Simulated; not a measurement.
BeMe(OMe) (C2H6BeO). Charge 0, multiplicity 1. Geometry r2SCAN-D4/def2-TZVP; atoms count from 1.

```xyz
10

Be    0.490    0.116   -0.258
C     1.950    0.468   -1.028
H     2.815    0.227   -0.401
H     2.034    1.528   -1.287
H     2.070   -0.095   -1.959
O    -0.712   -0.172    0.375
C    -1.909   -0.458    1.006
H    -1.748   -0.668    2.070
H    -2.388   -1.334    0.554
H    -2.602    0.388    0.927
```

Estimate the Mulliken populations from the PBE0/def2-TZVP orbitals of the program.


| atom | charge (e) |
| --- | --- |
| Be1 | 0.24 |
| C2 | -0.54 |
| H3 | 0.12 |
| H4 | 0.12 |
| H5 | 0.12 |
| O6 | -0.20 |
| C7 | -0.21 |
| H8 | 0.12 |
| H9 | 0.12 |
| H10 | 0.12 |
Mulliken values depend strongly on the basis.

And the Mayer bond orders between heavy atoms (over 0.3)?

Be1–C2 0.93 (1.69 Å); Be1–O6 1.51 (1.39 Å); O6–C7 0.92 (1.38 Å).
